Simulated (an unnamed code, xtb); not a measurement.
# Relative energy of two structures of CH3AlOSn

Structure I is a singlet given by its coordinates and structure II is `[CH2]1[Al]2[O][Sn@H]12`, a singlet. Both are isolated molecules in the gas phase, relaxed with PBE0-D3(BJ)/def2-SVP.

I (Å):

```xyz
7

C    -0.8474    0.4291   -1.3284
Al   -0.4396    0.8750    0.4366
O     0.6871   -0.4845    0.7338
Sn    0.2035   -1.3179   -1.4374
H     0.9900   -0.9326    1.5258
H    -1.4552    0.8725   -2.1230
H    -0.7172    1.8685    1.6432
```

Close contacts (Å): C1–Al2 1.87, C1–Sn4 2.04, Al2–O3 1.79, Al2–Sn4 2.96, O3–Sn4 2.38, C1–H6 1.09, Al2–H7 1.59, O3–H5 0.96.

II (Å):

```yaml
atoms:
  - { symbol: C, position_ang: [-0.1684, -1.6678, -1.2393] }
  - { symbol: Al, position_ang: [-1.5773, -0.4665, -0.6647] }
  - { symbol: O, position_ang: [-0.9603, 1.0947, -0.7733] }
  - { symbol: Sn, position_ang: [1.0274, 0.3440, -1.1613] }
  - { symbol: H, position_ang: [-0.3870, -2.0448, -2.2532] }
  - { symbol: H, position_ang: [0.1877, -2.4962, -0.6066] }
  - { symbol: H, position_ang: [1.5002, 0.1453, 0.5492] }
```

Q: Estimate which is lower in electronic energy at CCSD(T)/def2-SVP + ΔMP2/def2-TZVPP, and by roughly how much.

A: The CCSD(T)/def2-SVP + ΔMP2/def2-TZVPP calculation puts structure I lower, by 0.976 eV.

How the difference moves with the method:

```csv
level,geometry,E(II) − E(I) (eV),departure from the last row (eV),"job, with rough time for the two"
PBE0-D3(BJ)/def2-SVP,PBE0-D3(BJ)/def2-SVP,+1.046,+0.070,"optimisation, 1.8 min"
HF/def2-SVP,PBE0-D3(BJ)/def2-SVP,+1.752,+0.776,part of the CCSD(T) run
MP2/def2-SVP,PBE0-D3(BJ)/def2-SVP,+1.161,+0.185,part of the CCSD(T) run
CCSD(T)/def2-SVP,PBE0-D3(BJ)/def2-SVP,+1.063,+0.088,single point
CCSD(T)/def2-SVP + ΔMP2/def2-TZVPP,PBE0-D3(BJ)/def2-SVP,+0.976,,"single point, 43 s"
```

The levels shown agree on the order. The largest departure from CCSD(T)/def2-SVP + ΔMP2/def2-TZVPP is that of HF/def2-SVP, 0.776 eV. Levels run at GFN2-xTB geometries aren't shown. The last row adds to CCSD(T) the change of the MP2 difference between the two basis sets, here −0.088 eV.

With harmonic frequencies from PBE0-D3(BJ)/def2-SVP (ideal gas, rigid rotor, one conformer each, 298.15 K, 1 atm): on the last row, ΔE + ΔZPE = +0.962, ΔH = +0.951, ΔG = +0.981 eV.

The T1 diagnostic of structure II is large, so the coupled-cluster value is less sure. The correlated steps freeze 11 core orbitals; the filled d shell of Sn is correlated, in a basis made for valence electrons. Atoms past krypton carry core potentials in the def2 sets and no spin–orbit term is included. Programs: unnamed code; the last row on 1 thread of Arm Neoverse V1 on a shared host.

Hardware: 12 timed runs behind this (inputs of 7 atoms), each on one thread of Arm Neoverse V1. The machines were shared with other jobs. The unnamed code was a development build.
